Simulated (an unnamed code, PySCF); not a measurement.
C₅H₁₃Al (SMILES C[CH2][Al]([CH3])[CH2]C), singlet, at a GFN2-xTB geometry (such geometries of metal compounds can be far from the true shape), with bond 16-13 at 1.4 times its length. Base run: CASSCF(2,2)/STO-3G (PySCF).

The PySCF input:
```python
from pyscf import gto, scf, mcscf
import numpy

mol = gto.M(
    atom='''
Al   -0.11046709    0.11090297    0.42810759
C    -0.07821884   -0.25846296    2.38593479
H    -0.30803622   -1.30158491    2.62775593
H    -0.80941627    0.35818547    2.92054032
H     0.89646505   -0.05112686    2.84050500
C     1.06247874   -0.92034195   -0.84270582
C     1.73984561   -2.11924760   -0.15981842
H     1.84601588   -0.27714790   -1.27036369
H     0.49764921   -1.28301695   -1.71369321
H     0.99440722   -2.83053941    0.19436815
H     2.32104795   -1.79302494    0.70228611
H     2.41085661   -2.64296622   -0.84221754
C    -1.31373009    1.54889174   -0.30051343
C    -1.27986757    1.65424105   -1.83349492
H    -1.03806344    2.52592749    0.12419126
H    -2.77059675    1.33205228    0.14910560
H    -1.63566915    0.73081987   -2.28892345
H    -0.26236010    1.82566120   -2.18405376
H    -1.90552274    2.47258619   -2.19285009
''',
    basis='sto-3g',
    verbose=4,
)

mf = scf.RHF(mol)
mf.kernel()
mc = mcscf.CASSCF(mf, 2, 2)
mc.fix_spin_(ss=0.0)
mc.kernel()
occ = numpy.linalg.eigvalsh(mc.fcisolver.make_rdm1(mc.ci, mc.ncas, mc.nelecas))[::-1]
ss = mc.fcisolver.spin_square(mc.ci, mc.ncas, mc.nelecas)[0]
print('natural occupations', occ.round(4), ' <S^2>', round(ss, 4))
```

Programs used: unnamed code, PySCF; a row that names a program was run with it.

The base run was repeated with changes; each row names its change, and settings that it needs were set with it.

| change | ΔE vs base (kcal/mol) | natural occupations | <S^2> of the state |
|---|---|---|---|
| base | 0.000 | 1.91 0.09 | 0.00 |
| orbitals = fixed (CASCI); correction = SC-NEVPT2 | [?] | 2.00 0.00 | 0.00 |
| orbitals = fixed (CASCI) | 25.11 | 2.00 0.00 | 0.00 |
| fix_spin_ = off | 0.000 | 1.91 0.09 | 0.00 |
| active space = 10 electrons, 8 orbitals | [?] | [?] | 0.00 |
| active space = 8 electrons, 9 orbitals | -30.84 | 1.98 1.97 1.97 1.91 0.09 0.04 0.02 0.02 0.00 | 0.00 |
| active space = 4 electrons, 5 orbitals | -9.00 | 1.98 1.91 0.09 0.02 0.00 | 0.00 |
| solver = newton | 0.000 | 1.91 0.09 | 0.00 |
| correction = SC-NEVPT2 | -182.0 | 1.91 0.09 | 0.00 |
| active space = 2 electrons, 3 orbitals (run ended in a local minimum, not the lowest solution) | [?] | [?] | 0.00 |
| code = unnamed; correction = SC-NEVPT2, all electrons | -182.0 | - | - |

Task: Some entries are withheld; supply them.

Result: 
- orbitals = fixed (CASCI); correction = SC-NEVPT2, ΔE vs base (kcal/mol): -173.3
- active space = 10 electrons, 8 orbitals, ΔE vs base (kcal/mol): -20.71
- active space = 10 electrons, 8 orbitals, natural occupations: 2.00 2.00 1.98 1.97 1.91 0.09 0.03 0.02
- active space = 2 electrons, 3 orbitals, ΔE vs base (kcal/mol): 16.50
- active space = 2 electrons, 3 orbitals, natural occupations: 1.98 0.02 0.00

The (2,3) values belong to a higher local minimum, whose occupations show that it does not correlate the stretched C–H bond. The lowest CASSCF(2,3) solution cannot lie above CASSCF(2,2).

Active orbitals are taken around the Fermi level unless the row says otherwise; CASSCF can end in different local minima, and two programs can end on different orbitals. State-averaged rows give the lowest state.
